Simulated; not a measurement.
An input meant for Ti(NMeEt)F3 (C₃H₈F₃NTi) (charge 0, triplet).

```yaml
crystal:
  periodic: [false, false, false]
  atoms:
    - {symbol: Ti, position_ang: [-0.300833, 0.533278, -1.947908]}
    - {symbol: N, position_ang: [-0.192705, 0.519011, -0.118911]}
    - {symbol: C, position_ang: [0.300248, 1.556860, 0.749436]}
    - {symbol: D, position_ang: [-0.612729, -0.730134, 0.492688]}
    - {symbol: C, position_ang: [0.539529, -1.605292, 0.961653]}
    - {symbol: H, position_ang: [-0.465028, 1.847607, 1.493084]}
    - {symbol: H, position_ang: [1.204340, 1.242224, 1.301076]}
    - {symbol: H, position_ang: [0.560380, 2.448974, 0.161697]}
    - {symbol: H, position_ang: [-1.303782, -0.504445, 1.327763]}
    - {symbol: H, position_ang: [-1.221449, -1.288836, -0.242499]}
    - {symbol: H, position_ang: [0.160238, -2.540930, 1.399230]}
    - {symbol: H, position_ang: [1.192286, -1.859411, 0.113210]}
    - {symbol: H, position_ang: [1.147899, -1.101808, 1.727962]}
    - {symbol: F, position_ang: [0.705115, -0.782500, -2.532158]}
    - {symbol: F, position_ang: [0.243326, 2.099808, -2.489668]}
    - {symbol: F, position_ang: [-1.956845, 0.165606, -2.396645]}
basis:
  gaussian: {orbitals: cc-pVDZ}
magnetization: {spin_polarized: true, initial_magnetization: 2}
hamiltonian: {xc: {name: wPBEh}}
output: {forces: true}
```

```sh
$ dft run in.yaml --threads 4 --pin off --events-out ev --progress --plain --max-ram 4787MiB
```

It prints (some lines left out):

```
Error: YAML parse error: error: line 7 column 16: `D` is not an element symbol (H … Og, case-exact)
 --> <input>:7:16
5 |     - {symbol: N, position_ang: [-0.192705, 0.519011, -0.118911]}
6 |     - {symbol: C, position_ang: [0.300248, 1.556860, 0.749436]}
7 |     - {symbol: D, position_ang: [-0.612729, -0.730134, 0.492688]}
8 |     - {symbol: C, position_ang: [0.539529, -1.605292, 0.961653]}
9 |     - {symbol: H, position_ang: [-0.465028, 1.847607, 1.493084]}
```

In this input an element symbol is wrong. The input was rejected before any iteration.

Time and hardware: the calculation behind this (16 atoms in its input) lasted 0.05 s of wall time on 4 threads of Arm Neoverse V2. The host was shared, and the program was a development build.
